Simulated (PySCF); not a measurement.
PySCF input for H8NSi3, SMILES [SiH2]N([SiH3])[SiH3] (connectivity only; charge and spin as stated), charge +1, multiplicity 1, r2SCAN/def2-TZVP. Coordinates come from a PBE-D3(BJ)/def2-SVP optimisation. The spin state was assumed, not searched. The isomer is the one that the SMILES or the coordinates give; other isomers of the formula were not compared.

```python
import numpy as np
from pyscf import gto, scf, dft, lo
from pyscf.data import radii
from pyscf.prop.polarizability import rks as pol

mol = gto.M(
    atom='''
    Si    0.00000004    0.00000000   -1.78156969
    N     0.00000000   -0.00000001   -0.11358454
    Si    1.57137692    0.00000000    0.86692296
    Si   -1.57137696    0.00000000    0.86692290
    H     1.30293173   -0.00000001   -2.50241640
    H    -1.30293163   -0.00000000   -2.50241646
    H     1.53019043    1.24480436    1.69234012
    H     2.66773487   -0.00000000   -0.15065100
    H     1.53019043   -1.24480437    1.69234012
    H    -1.53019050   -1.24480436    1.69234005
    H    -2.66773486    0.00000000   -0.15065111
    H    -1.53019050    1.24480436    1.69234006
    ''',
    basis='def2-TZVP',
    charge=1,
    spin=0,
    symmetry=True,
    max_memory=1600,
    verbose=4,
)
mf = dft.RKS(mol, xc='r2scan').density_fit(auxbasis='def2-universal-jkfit')
mf.grids.level = 4
mf.conv_tol = 1e-10
mf.max_cycle = 100
mf.kernel()
mf.analyze()

# [left out here: the lines that compute and print the populations, bond orders and multipoles]
```

Program output:

```
PySCF version 2.14.0

[INPUT] verbose = 4
[INPUT] num. atoms = 12
[INPUT] num. electrons = 56
[INPUT] charge = 1
[INPUT] spin (= nelec alpha-beta = 2S) = 0
[INPUT] symmetry True subgroup None
[INPUT] Mole.unit = angstrom
[INPUT] Symbol           X                Y                Z      unit          X                Y                Z       unit  Magmom
[INPUT]  1 Si     0.000000040000   0.000000000000  -1.781569690000 AA    0.000000075589   0.000000000000  -3.366678785926 Bohr   0.0
[INPUT]  2 N      0.000000000000  -0.000000010000  -0.113584540000 AA    0.000000000000  -0.000000018897  -0.214643672585 Bohr   0.0
[INPUT]  3 Si     1.571376920000   0.000000000000   0.866922960000 AA    2.969472017263   0.000000000000   1.638246965497 Bohr   0.0
[INPUT]  4 Si    -1.571376960000   0.000000000000   0.866922900000 AA   -2.969472092852   0.000000000000   1.638246852114 Bohr   0.0
[INPUT]  5 H      1.302931730000  -0.000000010000  -2.502416400000 AA    2.462184128706  -0.000000018897  -4.728881645620 Bohr   0.0
[INPUT]  6 H     -1.302931630000   0.000000000000  -2.502416460000 AA   -2.462183939733   0.000000000000  -4.728881759004 Bohr   0.0
[INPUT]  7 H      1.530190430000   1.244804360000   1.692340120000 AA    2.891640831130   2.352339319064   3.198059336414 Bohr   0.0
[INPUT]  8 H      2.667734870000   0.000000000000  -0.150651000000 AA    5.041288277252   0.000000000000  -0.284689130392 Bohr   0.0
[INPUT]  9 H      1.530190430000  -1.244804370000   1.692340120000 AA    2.891640831130  -2.352339337962   3.198059336414 Bohr   0.0
[INPUT] 10 H     -1.530190500000  -1.244804360000   1.692340050000 AA   -2.891640963411  -2.352339319064   3.198059204133 Bohr   0.0
[INPUT] 11 H     -2.667734860000   0.000000000000  -0.150651110000 AA   -5.041288258355   0.000000000000  -0.284689338262 Bohr   0.0
[INPUT] 12 H     -1.530190500000   1.244804360000   1.692340060000 AA   -2.891640963411   2.352339319064   3.198059223030 Bohr   0.0

nuclear repulsion = 274.214855517291
point group symmetry = C2v
symmetry origin: [-9.94592572e-10 -2.98377809e-09 -6.63061676e-10]
symmetry axis x: [ 1.00000000e+00 -3.15018957e-10 -1.24390286e-08]
symmetry axis y: [-3.15018953e-10 -1.00000000e+00  3.41734945e-10]
symmetry axis z: [-1.24390286e-08 -3.41735085e-10 -1.00000000e+00]
num. orbitals of irrep A1 = 71
num. orbitals of irrep A2 = 26
num. orbitals of irrep B1 = 57
num. orbitals of irrep B2 = 36
number of shells = 82
number of NR pGTOs = 299
number of NR cGTOs = 190
basis = def2-TZVP
ecp = {}


[settings echo left out]
init E= -927.761108523724
HOMO (B2) = -0.330884524206086  LUMO (B2) = -0.125338923762728  gap/eV = 5.59318
cycle= 1 E= -927.674353633476  delta_E= 0.0868  |g|= 0.498  |ddm|= 2.54
HOMO (B2) = -0.436667237131985  LUMO (B2) = -0.310194816802053  gap/eV = 3.44149
cycle= 2 E= -927.363251084983  delta_E= 0.311  |g|= 1.18  |ddm|= 1.03
HOMO (B2) = -0.475313751210254  LUMO (B2) = -0.3157340950782  gap/eV = 4.34238
cycle= 3 E= -927.720460603315  delta_E= -0.357  |g|= 0.205  |ddm|= 0.789
HOMO (B2) = -0.455768569640703  LUMO (B2) = -0.299004510623229  gap/eV = 4.26577
cycle= 4 E= -927.732683263054  delta_E= -0.0122  |g|= 0.0262  |ddm|= 0.174
HOMO (B2) = -0.457550952296454  LUMO (B2) = -0.304922839941892  gap/eV = 4.15322
cycle= 5 E= -927.732847913121  delta_E= -0.000165  |g|= 0.0104  |ddm|= 0.0351
HOMO (B2) = -0.457808370733522  LUMO (B2) = -0.303681893891762  gap/eV = 4.19400
cycle= 6 E= -927.732883032495  delta_E= -3.51e-05  |g|= 0.00315  |ddm|= 0.0107
HOMO (B2) = -0.457990899620074  LUMO (B2) = -0.303858499263321  gap/eV = 4.19416
cycle= 7 E= -927.73288550963  delta_E= -2.48e-06  |g|= 0.00036  |ddm|= 0.00211
HOMO (B2) = -0.457972705666218  LUMO (B2) = -0.303857146865222  gap/eV = 4.19370
cycle= 8 E= -927.732885548661  delta_E= -3.9e-08  |g|= 6.76e-05  |ddm|= 0.000368
HOMO (B2) = -0.457975172501736  LUMO (B2) = -0.303854391773255  gap/eV = 4.19384
cycle= 9 E= -927.732885549928  delta_E= -1.27e-09  |g|= 1.68e-05  |ddm|= 7.11e-05
HOMO (B2) = -0.457976013801288  LUMO (B2) = -0.303854385198489  gap/eV = 4.19386
cycle= 10 E= -927.732885550009  delta_E= -8.14e-11  |g|= 2.36e-06  |ddm|= 1.49e-05
HOMO (B2) = -0.457975426637998  LUMO (B2) = -0.30385425556647  gap/eV = 4.19385
Extra cycle  E= -927.732885550007  delta_E= 2.05e-12  |g|= 1.98e-06  |ddm|= 4.09e-06
converged SCF energy = -927.732885550007
**** SCF Summaries ****
Total Energy =                        -927.732885550007040
Nuclear Repulsion Energy =             274.214855517291141
One-electron Energy =                -1818.392270517632141
Two-electron Energy =                  616.444529450333903
Two-electron Coulomb Energy =          688.727612576343631
DFT Exchange-Correlation Energy =      -72.283083126009785
HOMO-LUMO gap [eV] =                     4.193850679881794
Wave-function symmetry = A1
occupancy for each irrep:     A1   A2   B1   B2
                              13    2    9    4
**** MO energy ****
MO #1 (A1 #1), energy= -66.0825267084202 occ= 2
[...]
pop of  0 Si 4dxy         0.00009
pop of  0 Si 4dyz         0.00029
pop of  0 Si 4dz^2        0.00099
pop of  0 Si 4dxz         0.00543
pop of  0 Si 4dx2-y2      0.00078
pop of  0 Si 4f-3         0.00014
pop of  0 Si 4f-2         0.00000
pop of  0 Si 4f-1         0.00047
pop of  0 Si 4f+0         0.00052
pop of  0 Si 4f+1         0.00034
pop of  0 Si 4f+2         0.00057
pop of  0 Si 4f+3         0.00040
pop of  1 N 1s            1.99993
pop of  1 N 2s            1.43586
pop of  1 N 3s            0.00058
pop of  1 N 4s            0.00198
pop of  1 N 5s            0.00017
pop of  1 N 2px           1.42420
pop of  1 N 2py           1.45894
pop of  1 N 2pz           1.38414
pop of  1 N 3px           0.00192
pop of  1 N 3py           0.00883
pop of  1 N 3pz           0.00043
pop of  1 N 4px           0.00237
pop of  1 N 4py           0.00029
pop of  1 N 4pz           0.00218
pop of  1 N 3dxy          0.00002
pop of  1 N 3dyz          0.00104
pop of  1 N 3dz^2         0.00203
pop of  1 N 3dxz          0.00015
pop of  1 N 3dx2-y2       0.00152
pop of  1 N 4dxy          0.00003
pop of  1 N 4dyz          0.00012
pop of  1 N 4dz^2         0.00021
pop of  1 N 4dxz          0.00023
pop of  1 N 4dx2-y2       0.00029
pop of  1 N 4f-3          0.00017
pop of  1 N 4f-2          0.00000
pop of  1 N 4f-1          0.00031
pop of  1 N 4f+0          0.00065
pop of  1 N 4f+1          0.00014
pop of  1 N 4f+2          0.00032
pop of  1 N 4f+3          0.00025
pop of  2 Si 1s           1.99998
pop of  2 Si 2s           1.99976
pop of  2 Si 3s           1.08735
pop of  2 Si 4s           0.00359
pop of  2 Si 5s           0.00014
pop of  2 Si 2px          1.99989
pop of  2 Si 2py          1.99990
pop of  2 Si 2pz          1.99990
pop of  2 Si 3px          0.58573
pop of  2 Si 3py          0.87443
pop of  2 Si 3pz          0.76607
pop of  2 Si 4px          0.00904
pop of  2 Si 4py          0.01256
pop of  2 Si 4pz          0.01061
pop of  2 Si 5px          0.00054
pop of  2 Si 5py          0.00019
pop of  2 Si 5pz          0.00028
pop of  2 Si 6px          0.00005
pop of  2 Si 6py          0.00003
pop of  2 Si 6pz          0.00004
pop of  2 Si 3dxy         0.00446
pop of  2 Si 3dyz         0.01019
pop of  2 Si 3dz^2        0.00312
pop of  2 Si 3dxz         0.00878
pop of  2 Si 3dx2-y2      0.00841
pop of  2 Si 4dxy         0.00008
pop of  2 Si 4dyz         0.00241
pop of  2 Si 4dz^2        0.00049
pop of  2 Si 4dxz         0.00244
pop of  2 Si 4dx2-y2      0.00248
pop of  2 Si 4f-3         0.00004
pop of  2 Si 4f-2         0.00014
pop of  2 Si 4f-1         0.00010
pop of  2 Si 4f+0         0.00019
pop of  2 Si 4f+1         0.00005
pop of  2 Si 4f+2         0.00163
pop of  2 Si 4f+3         0.00006
pop of  3 Si 1s           1.99998
pop of  3 Si 2s           1.99976
pop of  3 Si 3s           1.08735
pop of  3 Si 4s           0.00359
pop of  3 Si 5s           0.00014
pop of  3 Si 2px          1.99989
pop of  3 Si 2py          1.99990
pop of  3 Si 2pz          1.99990
pop of  3 Si 3px          0.58573
pop of  3 Si 3py          0.87443
pop of  3 Si 3pz          0.76607
pop of  3 Si 4px          0.00904
pop of  3 Si 4py          0.01256
pop of  3 Si 4pz          0.01061
pop of  3 Si 5px          0.00054
pop of  3 Si 5py          0.00019
pop of  3 Si 5pz          0.00028
pop of  3 Si 6px          0.00005
pop of  3 Si 6py          0.00003
pop of  3 Si 6pz          0.00004
pop of  3 Si 3dxy         0.00446
pop of  3 Si 3dyz         0.01019
pop of  3 Si 3dz^2        0.00312
pop of  3 Si 3dxz         0.00878
pop of  3 Si 3dx2-y2      0.00841
pop of  3 Si 4dxy         0.00008
pop of  3 Si 4dyz         0.00241
pop of  3 Si 4dz^2        0.00049
pop of  3 Si 4dxz         0.00244
pop of  3 Si 4dx2-y2      0.00248
pop of  3 Si 4f-3         0.00004
pop of  3 Si 4f-2         0.00014
pop of  3 Si 4f-1         0.00010
pop of  3 Si 4f+0         0.00019
pop of  3 Si 4f+1         0.00005
pop of  3 Si 4f+2         0.00163
pop of  3 Si 4f+3         0.00006
pop of  4 H 1s            0.99358
pop of  4 H 2s            0.00858
pop of  4 H 3s            0.00051
pop of  4 H 2px           0.00401
pop of  4 H 2py           0.00001
pop of  4 H 2pz           0.00114
pop of  5 H 1s            0.99358
pop of  5 H 2s            0.00858
pop of  5 H 3s            0.00051
pop of  5 H 2px           0.00401
pop of  5 H 2py           0.00001
pop of  5 H 2pz           0.00114
pop of  6 H 1s            1.04146
pop of  6 H 2s            0.00554
pop of  6 H 3s            0.00050
pop of  6 H 2px           0.00010
pop of  6 H 2py           0.00311
pop of  6 H 2pz           0.00141
pop of  7 H 1s            1.05327
pop of  7 H 2s            0.00492
pop of  7 H 3s            0.00037
pop of  7 H 2px           0.00258
pop of  7 H 2py           0.00002
pop of  7 H 2pz           0.00166
pop of  8 H 1s            1.04146
pop of  8 H 2s            0.00554
pop of  8 H 3s            0.00050
pop of  8 H 2px           0.00010
pop of  8 H 2py           0.00311
pop of  8 H 2pz           0.00141
pop of  9 H 1s            1.04146
pop of  9 H 2s            0.00554
pop of  9 H 3s            0.00050
pop of  9 H 2px           0.00010
pop of  9 H 2py           0.00311
pop of  9 H 2pz           0.00141
pop of  10 H 1s           1.05327
pop of  10 H 2s           0.00492
pop of  10 H 3s           0.00037
pop of  10 H 2px          0.00258
pop of  10 H 2py          0.00002
pop of  10 H 2pz          0.00166
pop of  11 H 1s           1.04146
pop of  11 H 2s           0.00554
pop of  11 H 3s           0.00050
pop of  11 H 2px          0.00010
pop of  11 H 2py          0.00311
pop of  11 H 2pz          0.00141
 [note: PySCF takes these on meta-Lowdin orbitals]
 ** Mulliken atomic charges  **
charge of    0Si =      0.86932
charge of    1N =     -0.72930
charge of    2Si =      0.60487
charge of    3Si =      0.60487
charge of    4H =     -0.00783
charge of    5H =     -0.00783
charge of    6H =     -0.05212
charge of    7H =     -0.06282
charge of    8H =     -0.05212
charge of    9H =     -0.05212
charge of   10H =     -0.06282
charge of   11H =     -0.05212

WARN: System has nonzero charge 1; the dipole moment is origin-dependent.
Location of origin: [0. 0. 0.]

Dipole moment(X, Y, Z, Debye):  0.00000,  0.00000, -3.35263
Mulliken charges [ 0.5078 -0.4124  0.2588  0.2588  0.1075  0.1075  0.0368  0.0124  0.0368
  0.0368  0.0124  0.0368] spin [0. 0. 0. 0. 0. 0. 0. 0. 0. 0. 0. 0.]
lowdin charges [ 0.5943 -0.1932  0.3216  0.3216  0.014   0.014  -0.0109 -0.0144 -0.0109
 -0.0109 -0.0144 -0.0109] spin [0. 0. 0. 0. 0. 0. 0. 0. 0. 0. 0. 0.]
meta_lowdin charges [ 0.8693 -0.7293  0.6049  0.6049 -0.0078 -0.0078 -0.0521 -0.0628 -0.0521
 -0.0521 -0.0628 -0.0521] spin [0. 0. 0. 0. 0. 0. 0. 0. 0. 0. 0. 0.]
IAO charges [ 0.9941 -0.8919  0.7392  0.7392 -0.0355 -0.0355 -0.0815 -0.0916 -0.0815
 -0.0815 -0.0916 -0.0815] spin [0. 0. 0. 0. 0. 0. 0. 0. 0. 0. 0. 0.]
bond order Si1-N2: Mayer 1.633, Wiberg (Lowdin) 1.817
bond order Si1-Si3: Mayer 0.080, Wiberg (Lowdin) 0.246
bond order N2-Si3: Mayer 0.865, Wiberg (Lowdin) 1.098
bond order Si1-Si4: Mayer 0.080, Wiberg (Lowdin) 0.246
bond order N2-Si4: Mayer 0.865, Wiberg (Lowdin) 1.098
bond order Si3-Si4: Mayer 0.043, Wiberg (Lowdin) 0.164
bond order Si1-H5: Mayer 0.917, Wiberg (Lowdin) 0.942
bond order Si1-H6: Mayer 0.917, Wiberg (Lowdin) 0.942
bond order Si3-H7: Mayer 0.939, Wiberg (Lowdin) 0.951
bond order Si3-H8: Mayer 0.939, Wiberg (Lowdin) 0.940
bond order Si3-H9: Mayer 0.939, Wiberg (Lowdin) 0.951
bond order Si4-H10: Mayer 0.939, Wiberg (Lowdin) 0.951
bond order Si4-H11: Mayer 0.939, Wiberg (Lowdin) 0.940
bond order Si4-H12: Mayer 0.939, Wiberg (Lowdin) 0.951
dipole / D [ 0.      0.     -3.3526] traceless quadrupole (Buckingham) / D A [[  0.5765  -0.      -0.    ]
 [ -0.     -11.3219  -0.    ]
 [ -0.      -0.      10.7454]]
ESP charges [ 0.808  -0.5232  0.41    0.41   -0.0026 -0.0026 -0.0094 -0.031  -0.0094
 -0.0094 -0.031  -0.0094]
Isotropic polarizability 80.5565215149
Polarizability anisotropy 27.8499497642
```

Self-consistency was reached.

Cost: around 5 core-minutes (rough).
